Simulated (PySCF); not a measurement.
C$_{2}$H$_{7}$F$_{2}$GaO (SMILES CO.[CH3][Ga]([F])[F]), singlet, geometry from GFN2-xTB (such geometries of metal compounds can be far from the true shape); DF-B3LYP/pcseg-2 run with PySCF.

Input for PySCF:
```python
from pyscf import gto, scf, dft

mol = gto.Mole()
mol.atom = '''
    Ga    0.031101   -0.090577    0.561390
    F     0.079341    1.681526    0.433000
    F     1.696941   -0.705596    0.487324
    C    -1.508000   -1.083667    1.389262
    H    -2.394436   -0.454288    1.382578
    H    -1.263573   -1.353348    2.415338
    H    -1.695027   -1.992016    0.822151
    C    -0.497225    0.609748   -2.579843
    O     0.169228   -0.213958   -1.629124
    H    -0.364786    1.668481   -2.348944
    H    -1.556755    0.365440   -2.526904
    H    -0.121901    0.392246   -3.582485
    H     1.123334   -0.046827   -1.671249
'''
mol.basis = 'pcseg-2'
mol.charge = 0
mol.spin = 0
mol.verbose = 4
mol.max_memory = 1800
mol.build()

mf = dft.RKS(mol)
mf.xc = 'b3lyp'
mf = mf.density_fit(auxbasis='def2-universal-jkfit')
mf.kernel()
```

The log (banner, timings and long lists left out):

```
PySCF version 2.14.0

[INPUT] verbose = 4
[INPUT] num. atoms = 13
[INPUT] num. electrons = 76
[INPUT] charge = 0
[INPUT] spin (= nelec alpha-beta = 2S) = 0
[INPUT] symmetry False subgroup None
[INPUT] Mole.unit = angstrom
[INPUT] Symbol           X                Y                Z      unit          X                Y                Z       unit  Magmom
[INPUT]  1 Ga     0.031101000000  -0.090577000000   0.561390000000 AA    0.058772372200  -0.171165723185   1.060873349070 Bohr   0.0
[INPUT]  2 F      0.079341000000   1.681526000000   0.433000000000 AA    0.149932760449   3.177623611335   0.818251411937 Bohr   0.0
[INPUT]  3 F      1.696941000000  -0.705596000000   0.487324000000 AA    3.206753739546  -1.333383194589   0.920908893928 Bohr   0.0
[INPUT]  4 C     -1.508000000000  -1.083667000000   1.389262000000 AA   -2.849706995844  -2.047833840229   2.625324695266 Bohr   0.0
[INPUT]  5 H     -2.394436000000  -0.454288000000   1.382578000000 AA   -4.524828262799  -0.858479901676   2.612693765849 Bohr   0.0
[INPUT]  6 H     -1.263573000000  -1.353348000000   2.415338000000 AA   -2.387806908395  -2.557457071228   4.564327318255 Bohr   0.0
[INPUT]  7 H     -1.695027000000  -1.992016000000   0.822151000000 AA   -3.203136803743  -3.764364675752   1.553640223037 Bohr   0.0
[INPUT]  8 C     -0.497225000000   0.609748000000  -2.579843000000 AA   -0.939619072287   1.152256725001  -4.875196714376 Bohr   0.0
[INPUT]  9 O      0.169228000000  -0.213958000000  -1.629124000000 AA    0.319794572608  -0.404322022160  -3.078598182956 Bohr   0.0
[INPUT] 10 H     -0.364786000000   1.668481000000  -2.348944000000 AA   -0.689345634076   3.152972134040  -4.438860841940 Bohr   0.0
[INPUT] 11 H     -1.556755000000   0.365440000000  -2.526904000000 AA   -2.941840593047   0.690581514961  -4.775156503068 Bohr   0.0
[INPUT] 12 H     -0.121901000000   0.392246000000  -3.582485000000 AA   -0.230359504311   0.741237513456  -6.769915495362 Bohr   0.0
[INPUT] 13 H      1.123334000000  -0.046827000000  -1.671249000000 AA    2.122793606412  -0.088490205235  -3.158202895953 Bohr   0.0

nuclear repulsion = 509.071279011494
number of shells = 45
number of NR pGTOs = 465
number of NR cGTOs = 291
basis = pcseg-2
ecp = {}

******** <class 'pyscf.df.df_jk.DFRKS'> ********
method = DFRKS
initial guess = minao
damping factor = 0
level_shift factor = 0
DIIS = <class 'pyscf.scf.diis.CDIIS'>
diis_start_cycle = 1
diis_space = 8
diis_damp = 0
SCF conv_tol = 1e-09
SCF conv_tol_grad = None
SCF max_cycles = 50
direct_scf = False
XC library pyscf.dft.libxc version 7.1.2
    S. Lehtola, C. Steigemann, M. J. T. Oliveira, and M. A. L. Marques,  SoftwareX 7, 1–5 (2018)
XC functionals = b3lyp
    P. J. Stephens, F. J. Devlin, C. F. Chabalowski, and M. J. Frisch,  J. Phys. Chem. 98, 11623 (1994)
radial grids:
    Treutler-Ahlrichs [JCP 102, 346 (1995); DOI:10.1063/1.469408] (M4) radial grids

becke partition: Becke, JCP 88, 2547 (1988); DOI:10.1063/1.454033
pruning grids: <function nwchem_prune>
grids dens level: 3
symmetrized grids: False
atomic radii adjust function: <function treutler_atomic_radii_adjust>
small_rho_cutoff = 0
Set gradient conv threshold to 3.16228e-05
Initial guess from minao.
tot grids = 160408
******** <class 'pyscf.df.df.DF'> ********
auxbasis = def2-universal-jkfit
init E= -2280.03077153009
  HOMO = -0.356106638927908  LUMO = -0.0779457003671009  gap/eV = 7.56914
cycle= 1 E= -2280.30650072615  delta_E= -0.276  |g|= 1.28  |ddm|= 2.65
  HOMO = -0.18257756039459  LUMO = -0.00641349131571189  gap/eV = 4.79367
cycle= 2 E= -2279.77473393097  delta_E= 0.532  |g|= 2.25  |ddm|= 1.86
  HOMO = -0.305155931800321  LUMO = -0.0226301734209109  gap/eV = 7.68792
cycle= 3 E= -2280.54721900452  delta_E= -0.772  |g|= 0.263  |ddm|=  1.2
  HOMO = -0.316745348289391  LUMO = -0.0245358480509399  gap/eV = 7.95143
cycle= 4 E= -2280.55798003423  delta_E= -0.0108  |g|= 0.0772  |ddm|= 0.197
  HOMO = -0.313650105538228  LUMO = -0.0227486489029882  gap/eV = 7.91583
cycle= 5 E= -2280.55899687716  delta_E= -0.00102  |g|= 0.0261  |ddm|= 0.0506
  HOMO = -0.314272442342828  LUMO = -0.0231708226404077  gap/eV = 7.92128
cycle= 6 E= -2280.55910038382  delta_E= -0.000104  |g|= 0.00646  |ddm|= 0.0164
  HOMO = -0.3144275146356  LUMO = -0.0231146281011423  gap/eV = 7.92703
cycle= 7 E= -2280.55910724944  delta_E= -6.87e-06  |g|= 0.00175  |ddm|= 0.00458
  HOMO = -0.314246895344894  LUMO = -0.0230838839245653  gap/eV = 7.92295
cycle= 8 E= -2280.55910793179  delta_E= -6.82e-07  |g|= 0.000416  |ddm|= 0.00131
  HOMO = -0.314301649268813  LUMO = -0.0230956402359332  gap/eV = 7.92412
cycle= 9 E= -2280.55910796432  delta_E= -3.25e-08  |g|= 0.000103  |ddm|= 0.000312
  HOMO = -0.314301140017259  LUMO = -0.0230954150636222  gap/eV = 7.92411
cycle= 10 E= -2280.55910796565  delta_E= -1.33e-09  |g|= 5.68e-05  |ddm|= 7.24e-05
  HOMO = -0.314299482277553  LUMO = -0.0230948124124062  gap/eV = 7.92408
cycle= 11 E= -2280.55910796611  delta_E= -4.62e-10  |g|= 1.25e-05  |ddm|= 2.91e-05
  HOMO = -0.314299870428052  LUMO = -0.0230947741243561  gap/eV = 7.92409
Extra cycle  E= -2280.55910796608  delta_E= 3.14e-11  |g|= 2.01e-05  |ddm|= 1.66e-05
converged SCF energy = -2280.55910796608
```
